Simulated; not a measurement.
One change: `B[CH2][Zn][CH3]` becomes `[CH3][Zn][CH2]F`.

PBE0-D4/def2-TZVP geometries, multiplicity 1. Each molecule was computed in one conformer, which needn't be the lowest.

Scalar relativity is left out up to krypton.

| property | `B[CH2][Zn][CH3]` |
| --- | --- |
| HOMO energy (ωB97M-V/def2-TZVPP) / eV | -9.63 |
| HOMO–LUMO gap (PBE/def2-TZVPP) / eV | 4.45 |
| HOMO energy (B3LYP/def2-TZVPP) / eV | -7.25 |
| LUMO energy (PBE0/def2-TZVPP) / eV | -1.12 |
| size of the dipole moment (B3LYP/def2-TZVPP) / D | 1.96 |
| LUMO energy (B3LYP/def2-TZVPP) / eV | -1.34 |

**Question.** What does the change do to each property? (Estimate.)

**Answer.** The program gave:
```csv
property,`[CH3][Zn][CH2]F`,shift
HOMO energy (ωB97M-V/def2-TZVPP) / eV,-9.32,0.31
HOMO–LUMO gap (PBE/def2-TZVPP) / eV,4.68,0.23
HOMO energy (B3LYP/def2-TZVPP) / eV,-6.89,0.36
LUMO energy (PBE0/def2-TZVPP) / eV,-0.38,0.74
size of the dipole moment (B3LYP/def2-TZVPP) / D,1.87,-0.09
LUMO energy (B3LYP/def2-TZVPP) / eV,-0.68,0.66
```

With PBE0 the HOMO rises by 0.39 eV and the LUMO rises by 0.74 eV, so the gap widens by about 0.35 eV. PBE moves the HOMO by 0.59 eV and ωB97M-V by 0.31 eV. Dipoles are sizes alone; their direction can turn.

B3LYP here is the variant with VWN-RPA as its local correlation; programs differ in this.

Positive LUMOs are unbound, so they and the gaps depend on the basis.

Wall-clock times of runs on species here (9 to 11 atoms): PBE0-D4/def2-TZVPP single point (2 runs), 1.7 to 2.3 s each; wB97M-V/def2-TZVPP single point (2 runs), 6.5 to 9 s each; PBE0-D4/def2-TZVP relaxation (2 runs), 12 to 17 s each. They ran on 4 threads of Intel Xeon 6975P-C or Intel Xeon Platinum 8488C. The hosts were shared with other jobs. The program was a development build.
